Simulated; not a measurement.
A set of 12 reactions (redistribution), with CCSD(T)/CBS values in kJ/mol:

```csv
reaction,ΔE
`O[SiH](F)O[SiH2]F` + `O[CH2][GeH3]` → `O[SiH](O)O[SiH2]F` + `F[CH2][GeH3]`,45.5
`[AlH2][O][SiH2]Br` + `BOCC` → `BO[SiH2]Br` + `CC[O][AlH2]`,46.2
`OBBS` + `N[Si]1(O)C[SiH2]1` → `OB(O)BS` + `N[SiH]1C[SiH2]1`,-42.3
`C#C[Si](F)(F)C#C` + `C#C[SiH](C#C)C#C` → `C#C[SiH](F)F` + `C#C[Si](C#C)(C#C)C#C`,4.0
`[CH3][InH][Cl]` + `[OH][AlH][CH2]Br` → `[CH3][InH][CH2]Br` + `[OH][AlH][Cl]`,-14.7
`[BH2][GeH2][SiH2][SiH3]` + `[SiH3][GeH2][GeH2][SiH2][GeH3]` → `[SiH3][SiH2][GeH2][GeH2][GeH2][SiH3]` + `B[SiH2][GeH3]`,-6.2
`NB(N)F` + `O[Si]O[SiH3]` → `NB(N)O[SiH3]` + `O[Si]F`,-3.1
`C[SiH](S)S` + `C[CH2][Ga]([F])[F]` → `C[Si](C)(S)S` + `[CH3][Ga]([F])[F]`,-60.3
`F[SiH2][O][GeH2][Cl]` + `OCB[SiH3]` → `[SiH3][BH][GeH2][Cl]` + `OCO[SiH2]F`,99.5
`S[Si](S)(S)S` + `C[SiH2][GeH3]` → `S[SiH](S)S` + `C[SiH2][GeH2][SH]`,18.0
`C[SiH2][SiH2]F` + `[SiH3][AsH2]` → `C[SiH2][SiH2][AsH2]` + `F[SiH3]`,-14.2
`BO[SiH](C)Br` + `C[SiH](O)[SiH3]` → `C[SiH](C)Br` + `BO[SiH](O)[SiH3]`,-10.0
```

Program: an electronic-structure code. Geometries: PBE0-D4/def2-TZVP. ΔE: electronic, gas phase. CBS: MP2 limit from def2 TZ/QZ plus the TZ coupled-cluster correction, frozen cores. This one scheme is used for every species. Functionals use def2-TZVPP. B3LYP here is the variant with VWN-RPA as its local correlation; programs differ in this. Elements past krypton have def2 core potentials. For As, Br, Ga, Ge, In outer-core shells are correlated without core-valence functions, which leaves a few kJ/mol of doubt a bond. Scalar relativity is left out up to krypton. One conformer a species, not always the lowest. Close contacts that the SMILES don't draw, and that count in the energies: Br···Al 2.72 Å in `[OH][AlH][CH2]Br`; Br···In 3.07 Å in `[CH3][InH][CH2]Br`.

Q: Give the mean, mean absolute and largest difference (level minus CCSD(T)/CBS, kJ/mol) for: PBE-D4, r2SCAN-D4, PBE0-D4, B3LYP-D4, ωB97M-V, PBE, B3LYP, MP2/def2-TZVPP, SCS-MP2/def2-TZVPP, CCSD(T)/def2-TZVPP, MP2/def2-QZVPP, HF/CBS(def2), MP2/CBS(def2), CCSD/CBS(def2). (An estimate is asked.)

A: The calculation gave: 
```json
{"level": "PBE-D4", "mean": "-0.3", "mean absolute": "4.2", "largest": "11.3"}
{"level": "r2SCAN-D4", "mean": "0.7", "mean absolute": "3.1", "largest": "10.6"}
{"level": "PBE0-D4", "mean": "0.0", "mean absolute": "3.3", "largest": "10.6"}
{"level": "B3LYP-D4", "mean": "0.4", "mean absolute": "2.6", "largest": "10.4"}
{"level": "ωB97M-V", "mean": "0.1", "mean absolute": "2.3", "largest": "6.9"}
{"level": "PBE", "mean": "0.4", "mean absolute": "4.7", "largest": "11.5"}
{"level": "B3LYP", "mean": "1.5", "mean absolute": "3.9", "largest": "10.8"}
{"level": "MP2/def2-TZVPP", "mean": "-0.5", "mean absolute": "2.7", "largest": "7.6"}
{"level": "SCS-MP2/def2-TZVPP", "mean": "0.2", "mean absolute": "1.8", "largest": "6.8"}
{"level": "CCSD(T)/def2-TZVPP", "mean": "-0.6", "mean absolute": "1.2", "largest": "-3.1"}
{"level": "MP2/def2-QZVPP", "mean": "-0.1", "mean absolute": "2.7", "largest": "9.1"}
{"level": "HF/CBS(def2)", "mean": "3.4", "mean absolute": "5.8", "largest": "-13.3"}
{"level": "MP2/CBS(def2)", "mean": "0.0", "mean absolute": "2.8", "largest": "8.5"}
{"level": "CCSD/CBS(def2)", "mean": "0.5", "mean absolute": "0.9", "largest": "-2.0"}
```

The largest T1 diagnostic in the set is 0.016, for `OBBS` (customary mark 0.02).

CCSD(T)/CBS is a level of theory with its own doubt, and the functionals carry their triple-zeta basis error, so these figures describe this set and don't rank the functionals.

Wall-clock times of runs on species here (4 to 20 atoms): PBE-D4/def2-TZVPP single point (48 runs), 0.65 to 13 s each on 2 to 6 threads, plus one NVIDIA H100 GPU for 3 of the runs; B3LYP-D4/def2-TZVPP single point (48 runs), 0.85 to 15 s each on 2 to 6 threads, plus one NVIDIA H100 GPU for 3 of the runs; B97M-V/def2-TZVPP single point (37 runs), 1.9 to 22 s each on 2 to 6 threads, plus one NVIDIA H100 GPU for 3 of the runs; CCSD(T)/def2-QZVPP single point (5 runs), 5 s to 3.2 min each on 2 threads, plus one NVIDIA H100 GPU for 3 of the runs; PBE0-D4/def2-TZVP relaxation (48 runs), 2.8 s to 8.1 min each on 2 to 6 threads, plus one NVIDIA H100 GPU for 4 of the runs; PBE0-D4/def2-TZVP vibrational analysis (35 runs), 7.5 s to 6.1 min each on 2 to 4 threads, plus one NVIDIA H100 GPU for one of the runs. They ran on various AMD EPYC, Arm Neoverse and Intel Xeon processors (where recorded). Some hosts and some GPUs were shared, so the times are rough. The program was a development build.
